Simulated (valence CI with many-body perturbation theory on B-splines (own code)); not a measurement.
E1 transitions of Lr⁹⁰⁺

Level of theory: valence CI with perturbative core correlation (CI+MBPT): three valence electrons over a frozen Dirac-Fock core [Ne], radial functions for each j: 11 s, 11 p, 10 d, 8 f, 5 g, 2 h, with the one-electron correlation potential Σ1, the two-electron term Σ2, the three-electron term Σ3, Breit, model QED; selected CI, second order for the rest, scaled by the run's own slope (own B-spline code, finite nucleus).

No measured spectrum was set against this ion. As an estimate, large intervals hold to a few tenths of a per cent, small ones and those within an open d or f shell to about a per cent.

Lines 101 to 150 of 547 in falling wavelength, among levels below 8353.1 eV, chosen from the strongest by gf and those to the six lowest levels. Wavelengths and rates use the calculated energies. Electric multipoles are in the length gauge, E1 and E2 with the static RPA response of the core. Weak lines are less certain than strong ones. Lines between different terms over intervals too small for the method are left out, as are lines whose strength nearly cancels. The highest levels of a list are the least certain.

Levels are named by their leading jj configuration (3d3/2^4 stands for four electrons in 3d with j = 3/2), which in mixed levels can hold well under half, so a name can repeat and another be missing. Letters in brackets count levels of one name in rising energy.

```
λ vac (Å)                          Upper                          Lower   A (s⁻¹)  S (a.u.) with core polarisation  S without
    17.39      (3p3/2 3d5/2^2) J=3/2 [a]      (3p3/2^2 3d5/2) J=5/2 [a]  1.70e+12                         1.77e-02   1.78e-02
    17.39      (3d3/2 3d5/2^2) J=3/2 [b]  (3p3/2 3d3/2 3d5/2) J=1/2 [b]  1.01e+12                         1.05e-02   1.06e-02
    17.39      (3d3/2 3d5/2^2) J=5/2 [b]  (3p3/2 3d3/2 3d5/2) J=7/2 [c]  5.77e+11                         8.99e-03   9.07e-03
    17.39          (3p3/2 3d5/2^2) J=1/2          (3p3/2^2 3d5/2) J=1/2  3.23e+12                         1.68e-02   1.69e-02
    17.38  (3p3/2 3d3/2 3d5/2) J=1/2 [b]      (3p3/2^2 3d3/2) J=3/2 [b]  1.92e+12                         9.95e-03   1.00e-02
    17.37          (3d3/2^2 3d5/2) J=3/2      (3p3/2 3d3/2^2) J=3/2 [a]  9.34e+11                         9.66e-03   9.74e-03
    17.36     (3s 3p1/2 3d5/2) J=5/2 [b]     (3s 3p1/2 3p3/2) J=3/2 [b]  9.59e+11                         1.49e-02   1.50e-02
    17.36      (3p3/2 3d5/2^2) J=3/2 [b]      (3p3/2^2 3d5/2) J=5/2 [b]  1.43e+12                         1.48e-02   1.49e-02
    17.36             (3s 3d5/2^2) J=1/2     (3s 3p3/2 3d5/2) J=3/2 [b]  2.20e+12                         1.14e-02   1.15e-02
    17.35  (3p1/2 3p3/2 3d5/2) J=3/2 [b]          (3p1/2 3p3/2^2) J=1/2  8.58e+11                         8.85e-03   8.93e-03
    17.35  (3p1/2 3d3/2 3d5/2) J=3/2 [a]  (3p1/2 3p3/2 3d3/2) J=3/2 [a]  9.54e+11                         9.84e-03   9.92e-03
    17.35     (3s 3d3/2 3d5/2) J=3/2 [b]     (3s 3p3/2 3d3/2) J=3/2 [b]  7.68e+11                         7.92e-03   7.99e-03
    17.35      (3p1/2 3d3/2 3d5/2) J=1/2  (3p1/2 3p3/2 3d3/2) J=1/2 [a]  1.43e+12                         7.37e-03   7.43e-03
    17.35  (3p1/2 3d3/2 3d5/2) J=7/2 [a]  (3p1/2 3p3/2 3d3/2) J=5/2 [a]  1.04e+12                         2.14e-02   2.16e-02
    17.34     (3s 3p3/2 3d5/2) J=5/2 [b]             (3s 3p3/2^2) J=3/2  2.80e+12                         4.33e-02   4.36e-02
    17.33     (3s 3d3/2 3d5/2) J=5/2 [a]     (3s 3p3/2 3d3/2) J=3/2 [a]  1.43e+12                         2.21e-02   2.23e-02
    17.31      (3p3/2^2 3d5/2) J=5/2 [b]                (3p3/2^3) J=3/2  3.30e+12                         5.08e-02   5.12e-02
    17.31  (3p3/2 3d3/2 3d5/2) J=9/2 [b]          (3p3/2^2 3d3/2) J=7/2  2.86e+12                         7.31e-02   7.38e-02
    17.30      (3d3/2 3d5/2^2) J=3/2 [a]  (3p3/2 3d3/2 3d5/2) J=5/2 [b]  6.07e+11                         6.20e-03   6.26e-03
    17.30  (3p3/2 3d3/2 3d5/2) J=3/2 [b]          (3p3/2^2 3d3/2) J=1/2  1.61e+12                         1.64e-02   1.65e-02
    17.29      (3d3/2 3d5/2^2) J=3/2 [a]  (3p3/2 3d3/2 3d5/2) J=3/2 [a]  1.34e+12                         1.37e-02   1.38e-02
    17.28  (3p1/2 3p3/2 3d5/2) J=5/2 [a]     (3s 3p3/2 3d3/2) J=5/2 [a]  8.49e+11                         1.30e-02   1.31e-02
    17.28             (3s 3d5/2^2) J=5/2     (3s 3p3/2 3d5/2) J=3/2 [a]  4.95e+11                         7.56e-03   7.62e-03
    17.26         (3s 3p1/2 3d5/2) J=3/2     (3s 3p1/2 3p3/2) J=3/2 [b]  3.04e+11                         3.09e-03   3.12e-03
    17.26      (3d3/2 3d5/2^2) J=7/2 [a]  (3p3/2 3d3/2 3d5/2) J=7/2 [a]  9.64e+11                         1.96e-02   1.97e-02
    17.25             (3s^2 3d5/2) J=5/2             (3s^2 3p3/2) J=3/2  1.79e+12                         2.73e-02   2.75e-02
    17.24  (3p1/2 3d3/2 3d5/2) J=5/2 [a]  (3p1/2 3p3/2 3d3/2) J=5/2 [a]  5.98e+11                         9.06e-03   9.14e-03
    17.23      (3d3/2 3d5/2^2) J=3/2 [b]  (3p3/2 3d3/2 3d5/2) J=5/2 [d]  1.96e+12                         1.98e-02   2.00e-02
    17.23         (3s 3p1/2 3d5/2) J=7/2         (3s 3p1/2 3p3/2) J=5/2  1.47e+12                         2.97e-02   2.99e-02
    17.22      (3p3/2 3d5/2^2) J=3/2 [b]          (3p3/2^2 3d5/2) J=3/2  3.18e+12                         3.21e-02   3.24e-02
    17.22         (3d3/2 3d5/2^2) J=11/2     (3p3/2 3d3/2 3d5/2) J=11/2  7.75e+11                         2.34e-02   2.36e-02
    17.20     (3s 3p3/2 3d5/2) J=7/2 [a]             (3s 3p3/2^2) J=5/2  2.04e+12                         4.09e-02   4.13e-02
    17.19          (3d3/2 3d5/2^2) J=1/2  (3p3/2 3d3/2 3d5/2) J=1/2 [a]  1.35e+12                         6.76e-03   6.82e-03
    17.18          (3p1/2^2 3d5/2) J=5/2          (3p1/2^2 3p3/2) J=3/2  1.00e+12                         1.50e-02   1.51e-02
    17.17          (3d3/2 3d5/2^2) J=1/2  (3p3/2 3d3/2 3d5/2) J=3/2 [a]  1.21e+12                         6.02e-03   6.08e-03
    17.16  (3p1/2 3p3/2 3d5/2) J=5/2 [b]          (3p1/2 3p3/2^2) J=3/2  2.08e+12                         3.10e-02   3.13e-02
    17.14  (3p3/2 3d3/2 3d5/2) J=5/2 [c]      (3p3/2^2 3d3/2) J=3/2 [a]  1.12e+12                         1.67e-02   1.69e-02
    17.14     (3s 3p3/2 3d5/2) J=3/2 [b]             (3s 3p3/2^2) J=1/2  1.40e+12                         1.40e-02   1.41e-02
    17.14  (3p1/2 3d3/2 3d5/2) J=5/2 [b]             (3s 3d3/2^2) J=3/2  5.86e+11                         8.73e-03   8.80e-03
    17.12     (3s 3p1/2 3d5/2) J=5/2 [a]     (3s 3p1/2 3p3/2) J=3/2 [a]  1.66e+12                         2.46e-02   2.48e-02
    17.09  (3p1/2 3d3/2 3d5/2) J=7/2 [b]  (3p1/2 3p3/2 3d3/2) J=5/2 [b]  1.22e+12                         2.40e-02   2.42e-02
    17.06      (3d3/2 3d5/2^2) J=3/2 [b]  (3p3/2 3d3/2 3d5/2) J=3/2 [c]  6.44e+11                         6.31e-03   6.36e-03
    17.05      (3d3/2 3d5/2^2) J=7/2 [b]  (3p3/2 3d3/2 3d5/2) J=7/2 [b]  1.40e+12                         2.73e-02   2.76e-02
    17.03  (3p1/2 3p3/2 3d5/2) J=7/2 [b]     (3s 3p3/2 3d3/2) J=5/2 [a]  1.82e+12                         3.55e-02   3.58e-02
    17.02  (3p1/2 3d3/2 3d5/2) J=3/2 [b]  (3p1/2 3p3/2 3d3/2) J=1/2 [b]  9.11e+11                         8.87e-03   8.94e-03
    17.00          (3p1/2 3d5/2^2) J=1/2  (3p1/2 3p3/2 3d5/2) J=3/2 [b]  2.03e+12                         9.87e-03   9.95e-03
    16.99          (3p1/2 3d5/2^2) J=7/2  (3p1/2 3p3/2 3d5/2) J=7/2 [a]  6.89e+11                         1.33e-02   1.35e-02
    16.98  (3p3/2 3d3/2 3d5/2) J=3/2 [b]      (3p3/2^2 3d3/2) J=3/2 [a]  9.75e+11                         9.43e-03   9.52e-03
    16.98     (3s 3d3/2 3d5/2) J=3/2 [a]     (3s 3p3/2 3d3/2) J=1/2 [a]  9.47e+11                         9.16e-03   9.24e-03
    16.94          (3p1/2 3d5/2^2) J=3/2  (3p1/2 3p3/2 3d5/2) J=3/2 [a]  1.66e+12                         1.59e-02   1.61e-02
```

The run behind this took 69 s on one thread of Arm Neoverse V1. The host was shared, so the time is rough.
